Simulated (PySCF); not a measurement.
Computed IR spectrum (relative IR intensity) of a molecule C₄H₉FO. The structure is a stationary point at PBE0-D3(BJ)/def2-SVP. The values are those of a single conformer. All values below come from PBE0-D3(BJ)/def2-SVP (PySCF). Harmonic, unscaled wavenumbers; measured fundamentals usually lie a few per cent lower.

```tsv
ν (cm⁻¹)	relative intensity
83	2.3
115	2.3
231	2.2
445	7.2
658	3.0
855	8.3
939	2.6
968	20
997	24
1107	23
1159	9.8
1173	51
1189	8.8
1212	24
1270	100
1285	17
1382	22
1414	22
1421	12
1454	8.9
1459	7.4
1462	3.9
1474	14
1505	2.2
2973	28
2988	56
3028	50
3052	34
3055	37
3073	8.5
3160	15
3171	9.8
3189	4.4
```

Problem. Pick the molecule that these values belong to.
A. COC[C@H](C)F
B. CC(C)(F)CO
C. COC(C)(C)F
D. CC[C@@H](F)CO

Solution. A, COC[C@H](C)F
